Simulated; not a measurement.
The nitrogen ion N+, configuration [He] 2s1.75 2p2 3s0.25 (fractional occupations, a model configuration). Method: non-relativistic Kohn-Sham, r2SCAN, spin-polarised, spherical densities, point nucleus; open shells are filled with parallel spins first; meta-GGA in the generalised Kohn-Sham scheme; computed with a radial shooting solver on a logarithmic mesh with Libxc functionals.

Normalised radial functions P(r) = r R(r), r in bohr:

r	1s down	2s up	2p up
0.01923	0.5916	0.1478	0.0041
0.02444	0.7252	0.1810	0.0065
0.03132	0.8858	0.2207	0.0105
0.04014	1.0677	0.2651	0.0167
0.05102	1.2586	0.3109	0.0259
0.06538	1.4605	0.3574	0.0406
0.08378	1.6490	0.3968	0.0627
0.1065	1.7945	0.4195	0.0942
0.1365	1.8761	0.4149	0.1406
0.1749	1.8565	0.3670	0.2049
0.2223	1.7204	0.2662	0.2869
0.2849	1.4593	0.0978	0.3923
0.3651	1.1087	-0.1338	0.5163
0.4642	0.7444	-0.3987	0.6455
0.5948	0.4154	-0.6684	0.7682
0.7622	0.1861	-0.8711	0.8539
0.969	0.0691	-0.9458	0.8688
1.242	0.0176	-0.8712	0.7963
1.591	0.0029	-0.6705	0.6414
2.023	0.0003	-0.4286	0.4482
2.592	0.0000	-0.2118	0.2569
3.322	0.0000	-0.0777	0.1170
4.223	0.0000	-0.0214	0.0425
5.411	0.0000	-0.0041	0.0116
6.934	0.0000	-0.0004	0.0019
8.815	0.0000	0.0000	0.0002
11.3	0.0000	0.0000	0.0000
14.48	0.0000	0.0000	0.0000

1s down: eigenvalue -407.78 eV, 0 radial nodes, <r> = 0.229 bohr, 90 % of the charge inside 0.409 bohr. 2s up: eigenvalue -37.777 eV, 1 radial node at r = 0.319 bohr, <r> = 1.21 bohr, 90 % of the charge inside 1.90 bohr. 2p up: eigenvalue -25.012 eV, 0 radial nodes, <r> = 1.22 bohr, 90 % of the charge inside 2.02 bohr.

Cost: the run behind this needed 0.15 s of wall time on one thread (processor not recorded).
